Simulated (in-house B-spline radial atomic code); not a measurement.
Inner levels of mendelevium as electrons are removed. A shift is the extra binding of the orbital against the neutral atom ([Rn] 5f13 7s2). The density at the nucleus is averaged over the nuclear charge. Computed with an all-electron radial atomic-structure program (B-spline basis): Dirac-Hartree-Fock, average of the configuration, finite nuclei.

| ion | configuration | shift of 1s1/2 (eV) | shift of 2p3/2 (eV) | shift of 2p1/2 (eV) | radius of 1s1/2 (bohr) | radius of 2p3/2 (bohr) | radius of 2p1/2 (bohr) | Σ<r²> (bohr²) | change of density at nucleus (bohr⁻³) |
| --- | --- | --- | --- | --- | --- | --- | --- | --- | --- |
| Md82+ | [Ar] 3d1 | 7543.05 | 7287.43 | 7377 | 0.011809 | 0.049733 | 0.038523 | 0.17908 | -94595.5 |
| Md83+ | [Ne] 3s2 3p6 | 7814.92 | 7545.55 | 7641.39 | 0.011809 | 0.049686 | 0.038499 | 0.16314 | -89028.8 |
| Md84+ | [Ne] 3s2 3p5 | 8115.82 | 7793.76 | 7901.17 | 0.011807 | 0.049678 | 0.038494 | 0.14434 | -93953.4 |
| Md85+ | [Ne] 3s2 3p4 | 8419.03 | 8043.56 | 8162.7 | 0.011806 | 0.049628 | 0.038463 | 0.1258 | -98995 |
| Md86+ | [Ne] 3s2 3p3 | 8724.53 | 8294.93 | 8425.98 | 0.011804 | 0.049577 | 0.038431 | 0.10753 | -104156 |
| Md87+ | [Ne] 3s2 3p2 | 9032.34 | 8547.87 | 8691 | 0.011803 | 0.049525 | 0.038399 | 0.089524 | -109438 |
| Md88+ | [Ne] 3s2 3p1 | 9342.46 | 8802.39 | 8957.76 | 0.011801 | 0.049473 | 0.038367 | 0.071774 | -114843 |
| Md89+ | [Ne] 3s2 | 9654.89 | 9058.47 | 9226.26 | 0.011799 | 0.049421 | 0.038334 | 0.054278 | -120374 |
| Md90+ | [Ne] 3s1 | 9967.71 | 9317.93 | 9499.11 | 0.011799 | 0.049367 | 0.038299 | 0.037828 | -349436 |
| Md91+ | [He] 2s2 2p6 | 10282.6 | 9578.75 | 9773.48 | 0.011798 | 0.049314 | 0.038264 | 0.021574 | -581797 |
| Md92+ | [He] 2s2 2p5 | 11013.5 | 10080.9 | 10327.6 | 0.011791 | 0.049058 | 0.038094 | 0.018804 | -603510 |

Time and hardware: 12 timed runs behind this took 0.25 to 2.2 s of wall time each (median 0.43 s), on one thread (processor not recorded).
